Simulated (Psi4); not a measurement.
HF2O, charge +1, singlet, at a GFN2-xTB geometry, atoms displaced at random by about 0.05 Å a coordinate; HF/6-31G* (Psi4).

Here is a job for Psi4.
```
memory 2 GB

molecule mol {
1 1
F    -0.067548    1.110441   -0.281515
O     0.162902    0.088501    0.460151
F    -0.101340   -1.076917   -0.247270
H    -0.702673    0.023017    1.294681
}

set {
  basis 6-31g*
  reference rhf
  intrafrag_hess simple
}

optimize('scf')
print_variables()
```

Task: What does Psi4 print? Leave out banner, timings and long lists.

Result: 
```
gradient() will perform analytic gradient computation.

   => Loading Basis Set <=

    Name: 6-31G*
    Role: ORBITAL
    Keyword: BASIS

         ---------------------------------------------------------
                                   SCF
               by Justin Turney, Rob Parrish, Andy Simmonett
                          and Daniel G. A. Smith
                              RHF Reference
         ---------------------------------------------------------

  ==> Geometry <==

    Molecular point group: c1
    Full point group: C1

    Geometry (in Angstrom), charge = 1, multiplicity = 1:

       Center              X                  Y                   Z               Mass
    ------------   -----------------  -----------------  -----------------  -----------------
         F           -0.043708345553     1.072701315458    -0.256402379265    18.998403162730
         O            0.186741654447     0.050761315458     0.485263620735    15.994914619570
         F           -0.077500345553    -1.114656684542    -0.222157379265    18.998403162730
         H           -0.678833345553    -0.014722684542     1.319793620735     1.007825032230

  Running in c1 symmetry.

  Rotational constants: A =      1.90222  B =      0.36250  C =      0.31562 [cm^-1]
  Rotational constants: A =  57027.23346  B =  10867.39904  C =   9462.06116 [MHz]
  Nuclear repulsion =   84.984176810324200

  Charge       = 1
  Multiplicity = 1
  Electrons    = 26
  Nalpha       = 13
  Nbeta        = 13

  ==> Algorithm <==

  SCF Algorithm Type is DF.
  DIIS enabled.
  MOM disabled.
  Fractional occupation disabled.
  Guess Type is SAD.
  Energy threshold   = 1.00e-08
  Density threshold  = 1.00e-08
  Integral threshold = 1.00e-12

  ==> Primary Basis <==

  Basis Set: 6-31G*
    Blend: 6-31G*
    Number of shells: 20
    Number of basis functions: 47
    Number of Cartesian functions: 47
    Spherical Harmonics?: false
    Max angular momentum: 2

   => Loading Basis Set <=

    Name: (6-31G* AUX)
    Role: JKFIT
    Keyword: DF_BASIS_SCF

  ==> Integral Setup <==

  SCF_SUBTYPE=INCORE selected. In-core MEM_DF algorithm will be used.
  Using in-core AOs.

  ==> MemDFJK: Density-Fitted J/K Matrices <==

    J tasked:                   Yes
    K tasked:                   Yes
    wK tasked:                   No
    Algorithm:                 Core
    Schwarz Cutoff:           1E-12
    Mask sparsity (%):       0.0905
    Fitting Condition:        1E-10

   => Auxiliary Basis Set <=

  Basis Set: (6-31G* AUX)
    Blend: CC-PVDZ-JKFIT
    Number of shells: 81
    Number of basis functions: 268
    Number of Cartesian functions: 268
    Spherical Harmonics?: false
    Max angular momentum: 3

  Minimum eigenvalue in the overlap matrix is 4.4750651420E-03.
  Reciprocal condition number of the overlap matrix is 8.6030378685E-04.
    Using symmetric orthogonalization.

  ==> Pre-Iterations <==

  SCF Guess: Superposition of Atomic Densities via on-the-fly atomic UHF (no occupation information).

   -------------------------
    Irrep   Nso     Nmo
   -------------------------
     A         47      47
   -------------------------
    Total      47      47
   -------------------------

  ==> Iterations <==

                           Total Energy        Delta E     RMS |[F,P]|

   @DF-RHF iter SAD:  -273.52859509971154   -2.73529e+02   0.00000e+00
   @DF-RHF iter   1:  -273.39300303340394    1.35592e-01   1.47348e-02 DIIS/ADIIS
   @DF-RHF iter   2:  -273.50077037963365   -1.07767e-01   1.17562e-02 DIIS/ADIIS
   @DF-RHF iter   3:  -273.59479582285303   -9.40254e-02   1.69402e-03 DIIS/ADIIS
   @DF-RHF iter   4:  -273.59828081952230   -3.48500e-03   6.57445e-04 DIIS/ADIIS
   @DF-RHF iter   5:  -273.59899851673168   -7.17697e-04   2.01081e-04 DIIS/ADIIS
   @DF-RHF iter   6:  -273.59911965718646   -1.21140e-04   5.75890e-05 DIIS
   @DF-RHF iter   7:  -273.59912925318736   -9.59600e-06   1.56376e-05 DIIS
   @DF-RHF iter   8:  -273.59913032184448   -1.06866e-06   7.86763e-06 DIIS
   @DF-RHF iter   9:  -273.59913056738412   -2.45540e-07   4.00746e-06 DIIS
   @DF-RHF iter  10:  -273.59913064826418   -8.08801e-08   1.40431e-06 DIIS
   @DF-RHF iter  11:  -273.59913065949900   -1.12348e-08   4.06503e-07 DIIS
   @DF-RHF iter  12:  -273.59913066033528   -8.36280e-10   1.03340e-07 DIIS
   @DF-RHF iter  13:  -273.59913066037859   -4.33147e-11   3.58916e-08 DIIS
   @DF-RHF iter  14:  -273.59913066038473   -6.13909e-12   1.28896e-08 DIIS
   @DF-RHF iter  15:  -273.59913066038564   -9.09495e-13   4.44367e-09 DIIS
  Energy and wave function converged.

  ==> Post-Iterations <==

    Orbital Energies [Eh]
    ---------------------

    Doubly Occupied:

[...]
      13A     -0.923672

    Virtual:

[...]
      47A      4.157077

    Final Occupation by Irrep:
              A
    DOCC [    13 ]
    NA   [    13 ]
    NB   [    13 ]

  @DF-RHF Final Energy:  -273.59913066038564

   => Energetics <=

    Nuclear Repulsion Energy =             84.9841768103242003
    One-Electron Energy =                -541.1934259944422365
    Two-Electron Energy =                 182.6101185237324103
    Total Energy =                       -273.5991306603856401

Computation Completed

Properties will be evaluated at   0.000000,   0.000000,   0.000000 [a0]

Properties computed using the SCF density matrix

 Multipole Moments:

 ------------------------------------------------------------------------------------
     Multipole            Electronic (a.u.)      Nuclear  (a.u.)        Total (a.u.)
 ------------------------------------------------------------------------------------

 L = 1.  Multiply by 2.5417464519 to convert [e a0] to [Debye]
 Dipole X            :         -0.2027439           -0.5211455           -0.7238894
 Dipole Y            :         -0.0150457            0.0260206            0.0109749
 Dipole Z            :         -0.3266242            1.6910493            1.3644252
[...]
  @DF-RHF Final Energy:  -273.62459233393156
    Total Energy =                       -273.6245923339315596
  @DF-RHF Final Energy:  -273.62741172349331
    Total Energy =                       -273.6274117234933101
  @DF-RHF Final Energy:  -273.62749767689576
    Total Energy =                       -273.6274976768958140
  @DF-RHF Final Energy:  -273.62758813559719
    Total Energy =                       -273.6275881355971933
  @DF-RHF Final Energy:  -273.62778691763339
    Total Energy =                       -273.6277869176334434
  @DF-RHF Final Energy:  -273.62788071094610
    Total Energy =                       -273.6278807109461013
  @DF-RHF Final Energy:  -273.62788281217286
    Total Energy =                       -273.6278828121728566
[...]
    ------------   -----------------  -----------------  -----------------  -----------------
         F           -0.046024644593     1.072425930480    -0.267065150987    18.998403162730
         O            0.155844345200     0.007028402268     0.522619093355    15.994914619570
         F           -0.054396277896    -1.079376054687    -0.235732939181    18.998403162730
         H           -0.580338655300     0.019470212500     1.183849390058     1.007825032230

  Nuclear repulsion =   86.092396575116425

  ==> Basis Set <==

  Basis Set: 6-31G*
    Blend: 6-31G*
    Number of shells: 20
    Number of basis functions: 47
    Number of Cartesian functions: 47
    Spherical Harmonics?: false
    Max angular momentum: 2

  ==> DFJKGrad: Density-Fitted SCF Gradients <==

    Gradient:                    1
    J tasked:                  Yes
    K tasked:                  Yes
    wK tasked:                  No
    Integrals threads:           1
    Schwarz Cutoff:          1E-12
    Fitting Condition:       1E-10

   => Auxiliary Basis Set <=

  Basis Set: (6-31G* AUX)
    Blend: CC-PVDZ-JKFIT
    Number of shells: 81
    Number of basis functions: 268
    Number of Cartesian functions: 268
    Spherical Harmonics?: false
    Max angular momentum: 3

  -Total Gradient:
     Atom            X                  Y                   Z
    ------   -----------------  -----------------  -----------------
       1       -0.000011757772     0.000010793593     0.000022431417
       2        0.000137800295     0.000039379137    -0.000074251982
       3       -0.000023159538    -0.000044524837     0.000002814619
       4       -0.000102882985    -0.000005647892     0.000049005946

    			-----------------------------------------

    			 OPTKING 3.0: for geometry optimizations

    			     By R.A. King, Bethel University

    			        with contributions from

    			    A.V. Copan, J. Cayton, A. Heide

    			-----------------------------------------

	                            ===> Fragment 1 <==

	 Z (Atomic Numbers)          Masses                          Geom
	       9.000000            18.998403         -0.08697397  2.02659130 -0.50467999
	       8.000000            15.994915          0.29450313  0.01328176  0.98760695
	       9.000000            18.998403         -0.10279407 -2.03972513 -0.44547069
	       1.000000             1.007825         -1.09668112  0.03679337  2.23715112

	 - Coordinate -           - BOHR/RAD -       - ANG/DEG -
	 R(1,2)           =         2.534928           1.341426
	 R(2,3)           =         2.535033           1.341482
	 R(2,4)           =         1.870109           0.989619
	 B(1,2,3)         =         1.861714         106.668356
	 B(1,2,4)         =         1.845653         105.748105
	 B(3,2,4)         =         1.845556         105.742567
	 O(1,2,3,4)       =         1.089960          62.450110
	 O(3,2,1,4)       =        -1.090012         -62.453104
	 O(4,2,1,3)       =         1.099063          62.971660

	        --- Internal Coordinate Step in ANG or DEG, aJ/ANG or AJ/DEG ---
	-------------------------------------------------------------------------------
	           Coordinate      Previous         Force          Change          New
	           ----------      --------        ------          ------        ------
	               R(1,2)       1.34143        0.00002        0.00000       1.34143
	               R(2,3)       1.34148       -0.00031       -0.00004       1.34144
	               R(2,4)       0.98962       -0.00090       -0.00012       0.98950
	             B(1,2,3)     106.66836       -0.00000       -0.01040     106.65796
	             B(1,2,4)     105.74810        0.00000        0.00598     105.75409
	             B(3,2,4)     105.74257        0.00000        0.01095     105.75352
	           O(1,2,3,4)      62.45011        0.00000        0.00038      62.45049
	           O(3,2,1,4)     -62.45310       -0.00000        0.00230     -62.45080
	           O(4,2,1,3)      62.97166       -0.00000       -0.01176      62.95990
	-------------------------------------------------------------------------------

	                                 ==> Convergence Check <==

	Measures of convergence in internal coordinates in au.

	Criteria marked as inactive (o), active & met (*), and active & unmet ( ).

	----------------------------------------------------------------------------------------------
	   Step    Total Energy     Delta E     Max Force     RMS Force      Max Disp      RMS Disp
	----------------------------------------------------------------------------------------------
	  Convergence Criteria     1.00e-06 *    3.00e-04 *             o    1.20e-03 *             o
	----------------------------------------------------------------------------------------------
	     9    -273.62788281   -2.10e-06      1.09e-04 *    4.47e-05 o    2.20e-04 *    1.41e-04 o  ~
	----------------------------------------------------------------------------------------------

Next Geometry in Ang
	Fragment 1 (Ang)

	    F  -0.0460130386   1.0723402153  -0.2671083330
	    O   0.1557656952   0.0070066158   0.5226868578
	    F  -0.0543711354  -1.0792859136  -0.2357849213
	    H  -0.5802967537   0.0194875730   1.1838767897

    Final optimized geometry and variables:
    Molecular point group: c1
    Full point group: C1

    Geometry (in Angstrom), charge = 1, multiplicity = 1:

    F           -0.046024644593     1.072425930480    -0.267065150987
    O            0.155844345200     0.007028402268     0.522619093355
    F           -0.054396277896    -1.079376054687    -0.235732939181
    H           -0.580338655300     0.019470212500     1.183849390058

  Variable Map:
  ----------------------------------------------------------------------------
[...]
  Array Variable Map:
  ----------------------------------------------------------------------------
[...]
Optimizer: Optimization complete!
```
